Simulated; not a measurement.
Initial-state core-level shifts of the bohrium ion Bh+ when its valence configuration changes from [Rn] 5f14 6d4 7s2. Calculated with a radial shooting solver on a logarithmic mesh with Libxc functionals: Dirac Kohn-Sham, BLYP, spin-unpolarised, spherical densities, finite nucleus; open shells are shared between the two j in proportion to 2j + 1; Fermi nuclear charge, rms radius 5.97 fm (estimated from 0.836 A^(1/3) + 0.57 fm). Shifts are changes of the shell-averaged eigenvalues in eV (positive: less bound); the change of the density at the nucleus, which sets a Mossbauer isomer shift, is in e/bohr^3, on a base of 2.245e+07.

valence                    1s       5p       5d       6p  density at nucleus
5f14 6d3 7s2 7p1       -3.629   -3.677   -3.683   -3.430                +268
5f14 6d5 7s1           +1.563   +1.654   +1.664   +1.503               -1035
5f14 6d4 7p2           -3.699   -3.612   -3.604   -3.499               -1829
5f13 6d5 7s2           -7.253   -7.462   -6.990   -3.036                +635
5f14 6d4 7s1 7p1       -1.889   -1.846   -1.842   -1.793                -873
5f13 6d4 7s2 7p1      -11.005  -11.255  -10.786   -6.556                +917
5f11 6d4 7s2 7p3      -34.292  -34.756  -33.204  -19.826               +2940
5f13.5 6d4.5 7s2       -3.608   -3.721   -3.490   -1.531                +316
5f13 6d4.5 7s2 7p0.5   -9.118   -9.348   -8.878   -4.794                +773

Run times: 10 timed runs behind this took 0.19 to 0.2 s of wall time each (median 0.2 s), on one thread (processor not recorded).
